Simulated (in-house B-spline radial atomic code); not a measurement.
**Excitations of the actinium ion Ac⁺ by several methods**

Full response, energies in eV; labels give the largest channel, * marks a mixed state, a dash one above the method's threshold, and an imaginary frequency an unstable closed-shell reference. Computed with a B-spline radial code for spherical atoms: linear response of the closed shell [Rn] 7s2 with each method's own kernel (bare exchange for TDHF, static screening on G0W0 levels for BSE, the adiabatic kernel for functionals); scalar-relativistic (spin-free one-electron X2C), finite nucleus, no spin-orbit coupling, no double excitations, S, P, D and F terms only; shells from n = 5 respond.

Spin-orbit coupling is strong here, so these LS terms don't match observed levels.

| method | 7s → 6d 3D | 7s → 6d 1D | 7s → 5f 3F | α (bohr³) |
| --- | --- | --- | --- | --- |
| TDHF | imaginary | 1.286 | 5.044 | 123.3 |
| BSE on G0W0@HF | 0.314 | 1.377 | 6.741 | 101.9 |
| LDA VWN5 | ? | ? | ? | ? |
| PBE | imaginary | 1.180 | 2.209 | 105.4 |
| PBE0 | imaginary | 1.147 | 2.907 | 110.2 |
| B3LYP (VWN-RPA) | 0.420 | 1.296 | 2.921 | 101.4 |
| CAM-B3LYP | 0.545 | 1.319 | 3.141 | 103 |
| LC-wPBE | imaginary | 1.104 | 2.936 | 120 |
| wB97X | 1.038 | 1.475 | 3.300 | 99.74 |
| HSE06 | imaginary | 1.213 | 3.020 | 107.3 |
| BHandHLYP | ? | ? | ? | ? |
| BLYP | 0.384 | 1.339 | 2.385 | 98.51 |
| PBEsol | imaginary | 1.210 | 2.230 | 103.9 |
| BP86 | imaginary | 1.254 | 2.254 | 101.2 |
| LDA exchange-only | imaginary | 1.535 | 2.677 | 101.9 |
| B97-1 | 0.495 | 1.218 | 2.849 | 105.5 |
| RPBE | imaginary | 1.049 | 2.081 | 111.3 |
| OLYP | imaginary | 0.871 | 1.647 | 114 |

(1) What does LDA VWN5 give?

(2) What does BHandHLYP give?

(3) How do the methods fare for 7s → 6d 3D against experiment?

Results:

(1) 7s → 6d 3D: 0.522; 7s → 6d 1D: 1.335; 7s → 5f 3F: 2.351; α: 97.27 (eV, bohr³).

(2) 7s → 6d 3D: 0.471; 7s → 6d 1D: 1.272; 7s → 5f 3F: 3.755; α: 106.3 (eV, bohr³).

(3) The measured term average is 0.765 eV (NIST). Among the methods with a real root, errors run from -0.45 eV (BSE on G0W0@HF) to +0.27 eV (wB97X); CAM-B3LYP is closest (-0.22 eV).

Time and hardware: 16 timed runs behind this took 1.8 to 7.4 s of wall time each (median 2.2 s), on one thread of Arm Neoverse N1. The hosts were shared, so the times are rough.
